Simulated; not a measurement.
Reactions of AlH5OSi, SMILES `O[SiH2][AlH2]`.

Isolated molecules relaxed with PBE0-D4/def2-TZVP; ΔE leaves out vibrations. CCSD(T)/CBS adds triple-zeta CCSD(T) − MP2 to the extrapolated MP2 energy (def2 sets, frozen cores). This one scheme is used for every species. def2 core potentials past Kr. For Ga, Ge, Se, Sn outer-core shells are correlated without core-valence functions, which leaves a few kJ/mol of doubt a bond. Scalar relativity is left out up to krypton. One conformer a species, not always the lowest. Close contacts that the SMILES don't draw, and that count in the energies: H···Al 1.96 Å in `[AlH2][SiH2][CH2][SnH3]`.

Q: Order these by ΔE at CCSD(T)/CBS, lowest first. (Best estimate.)
A. `O[SiH2][AlH2]` + `SC[CH2][SnH3]` → `[AlH2][SiH2][CH2][SnH3]` + `OCS`
B. `O[SiH2][AlH2]` + `[OH][AlH2]` → `[AlH2][O][SiH2][AlH2]` + H₂O
C. `O[SiH2][AlH2]` + `C[Se]C=N` → `C[Se][AlH2]` + `N=C[SiH2]O`
D. `O[SiH2][AlH2]` + `OBF` → `O[SiH2]OBF` + `[AlH3]`
E. `O[SiH2][AlH2]` + `C[SiH](N)O` → `C[SiH](O)N[SiH2]O` + `[AlH3]`
F. `O[SiH2][AlH2]` + `[OH][GeH3]` → `O[SiH2][O][GeH3]` + `[AlH3]`
G. `O[SiH2][AlH2]` + `N#[C][GaH][Cl]` → `[AlH2][SiH2]Cl` + `N#[C][GaH][OH]`

A: C (-37.3 kcal/mol), F (-33.0 kcal/mol), D (-27.6 kcal/mol), E (-21.3 kcal/mol), B (-5.5 kcal/mol), G (+8.7 kcal/mol), A (+22.9 kcal/mol).

Largest T1 diagnostic: 0.015, for `N#[C][GaH][OH]`.

Wall times of runs on species here (3 to 15 atoms): PBE0-D4/def2-TZVP relaxation (20 runs), 0.8 to 71 s each on 2 to 4 threads, plus one NVIDIA H100 GPU for one of the runs; PBE0-D4/def2-TZVP vibrational analysis (17 runs), 0.8 s to 2.8 min each on 2 to 4 threads. They ran on various AMD EPYC, Arm Neoverse and Intel Xeon processors (where recorded). Some hosts and some GPUs were shared, so the times are rough. The program was a development build.
